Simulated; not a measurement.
Po+, configuration [Hg] 6p2 7f1 (not the ground configuration).

All-electron calculation, scalar-relativistic Kohn-Sham, PBE, spin-polarised, spherical densities, finite nucleus; open shells are filled with parallel spins first (spin-orbit coupling, left out, can overturn this in heavy ions); Fermi nuclear charge, rms radius 5.5628 fm. Program: a radial shooting solver on a logarithmic mesh with Libxc functionals.

Energy parts (hartree):
total: -22184.5828
kinetic: 25233.4900
electron-nucleus: -55454.6042
Hartree: 8438.7693
exchange-correlation: -402.2379

Orbitals (lengths in bohr, moments of r in powers of bohr; r(90%) holds 90 % of the orbital's charge):
orbital,occ.,eigenvalue (hartree),r(90%),<r>
1s up,1,-3426.030,0.0285,0.01554
1s down,1,-3426.028,0.0285,0.01554
2s up,1,-618.8902,0.102,0.06539
2s down,1,-618.8897,0.102,0.06539
2p up,3,-528.2340,0.0974,0.05968
2p down,3,-528.2331,0.0974,0.05968
3s up,1,-150.6647,0.248,0.1687
3s down,1,-150.6639,0.248,0.1687
3p up,3,-124.8404,0.256,0.1711
3p down,3,-124.8394,0.256,0.1711
3d up,5,-99.24399,0.240,0.1551
3d down,5,-99.24315,0.240,0.1551
4s up,1,-35.49823,0.530,0.3701
4s down,1,-35.49684,0.530,0.3701
4p up,3,-27.03436,0.572,0.3954
4p down,3,-27.03288,0.572,0.3954
4d up,5,-17.46582,0.616,0.4143
4d down,5,-17.46415,0.615,0.4143
4f up,7,-6.96252,0.677,0.4290
4f down,7,-6.96061,0.677,0.4289
5s up,1,-6.90965,1.15,0.8095
5s down,1,-6.90553,1.15,0.8094
5p up,3,-4.50033,1.32,0.9208
5p down,3,-4.49601,1.32,0.9201
5d up,5,-1.81857,1.75,1.172
5d down,5,-1.80688,1.73,1.164
6s up,1,-1.19551,2.84,1.981
6s down,1,-1.14196,2.83,1.966
6p up,2,-0.73075,3.59,2.477
6p down,0,-0.66918,3.62,2.487
7f up,1,-0.05757,25.9,18.66

The highest occupied level is 7f up at -1.567 eV. The configuration is held as typed, so some empty levels lie below it. The density falls to 0.001 e/bohr^3 at r = 4.05 bohr. Spin moment in Bohr magnetons: 3. The electron density at the nucleus is 3.488e+06 e/bohr^3 (large components only).

Time and hardware: the run behind this took 0.49 s on one thread (processor not recorded).
